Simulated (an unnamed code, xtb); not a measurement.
GFN2-xTB against PBE0-D3(BJ) for Se3, multiplicity 1. Each level is taken at its own relaxed geometries (xtb for GFN2-xTB; the unnamed code for the rest; where no basis is named, def2-TZVP; correlated levels with the program's default frozen cores; DFT functionals carry a dispersion term only where D3 is named).

The structure compared is the lowest at PBE0-D3(BJ) among those that both levels reach and that pass the checks made (modes over 15 cm⁻¹, clear bonding, no singlet with degenerate open orbitals and, where defined, T1 under 0.022 for singlets or 0.03 for open shells and <S²> within 0.1 of the pure value). Its geometry at PBE0-D3(BJ):

```xyz
3

Se     1.3545     0.0000     0.0000
Se    -0.6772     1.1730     0.0000
Se    -0.6772    -1.1730     0.0000
```
Charge 0, spin multiplicity 1.

| quantity | GFN2-xTB | PBE0-D3(BJ) | MP2 | GFN2-xTB − PBE0-D3(BJ) |
|---|---|---|---|---|
| [Se][Se][Se] (C2v) above [se]1[se][se]1 (D3h) (kcal/mol) | -0.2 | 5.7 | - | -6.0 |
| mean Se–Se bond (Å) | 2.330 | 2.346 | 2.342 | -0.016 |
| highest mode (cm⁻¹) | 319 | 360 | 359 | -41 |
| harmonic zero-point energy (kcal/mol) | 1.12 | 1.29 | 1.28 | -0.17 |

Rows whose sign GFN2-xTB reverses: [Se][Se][Se] (C2v) above [se]1[se][se]1 (D3h).

A dash: that level gave no like point that passes the checks.

Energy differences are electronic, without zero-point terms. The ab initio and DFT runs are restricted. MP2 started from a stationary point reached with PBE0-D3(BJ)/def2-TZVP. Only some starts were tried; other isomers or loose complexes may lie lower. These singlets are restricted; the higher structures may have open shells. Modes are matched by rank, not by symmetry. 

PBE0-D3(BJ) is itself an approximate functional, so these are differences between two approximations. Differences are taken before rounding.
The multiplicity was held at 1; other spin states were not compared, and one may lie lower.
Bonds are judged by distance (1.2 times the sum of covalent radii, 1.32 for bridging hydrogen, 1.5 where pieces are held stiffly; atoms across a flat four-ring of two O, N, S or halogen bridges, and doubly bridged s-block atoms, are not joined).
